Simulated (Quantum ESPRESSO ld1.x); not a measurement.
Results of a calculation; reference values are marked as such.
Species: the neptunium ion Np74+. Configuration: [Ar] 3d1. Level of theory: Dirac Kohn-Sham, LDA (Slater exchange, Perdew-Zunger correlation), spin-unpolarised, spherical densities, point nucleus; open shells are shared between the two j in proportion to 2j + 1 (ld1.x of Quantum ESPRESSO 7.5).

Normalised radial functions P(r) = r R(r) (large component), r in bohr:

```
   r/bohr * 3p1/2, o 3p3/2, + 4p3/2 (the largest magnitude, 2.96, reaches the edge; | marks zero, & curves that meet)
  0.00123                             &*
 0.001551                             & *
 0.001956                             & *
 0.002467                             +o*
 0.003137                             |& *
 0.003956                             |&  *
 0.004989                             |+o  *
 0.006342                             | +o  *
 0.007998                             |  +o   *
  0.01009                             |   + o   *
  0.01282                             |    +  o   *
  0.01617                             |      +   o   *
  0.02039                             |        +    o *
  0.02572                             |         +     o*
  0.03269                             |         +    * o
  0.04123                             |       +  *   o
    0.052                             |  *+    o
   0.0661                    *     +  o
  0.08336          *      o +         |
   0.1051  *    o       +             |
   0.1336  &                +         |
   0.1685     o  *                    |+
   0.2125              o  *           |             +
    0.268                      o *    |                    +
   0.3408                           o*|                +
   0.4297                             &        +
   0.5419                             &  +
   0.6889                             &
   0.8688                             &
```

3p1/2: eigenvalue -10812.7 eV, 1 radial node at r = 0.0552 bohr, <r> = 0.128 bohr, 90 % of the charge inside 0.193 bohr. 3p3/2: eigenvalue -9731.3 eV, 1 radial node at r = 0.0655 bohr, <r> = 0.144 bohr, 90 % of the charge inside 0.214 bohr. 4p3/2 (empty): eigenvalue -5247.1 eV, 2 radial nodes at r = 0.0604, 0.167 bohr, <r> = 0.275 bohr, 90 % of the charge inside 0.392 bohr.

The calculation behind this took 1 s (wall time) on one thread (processor not recorded).
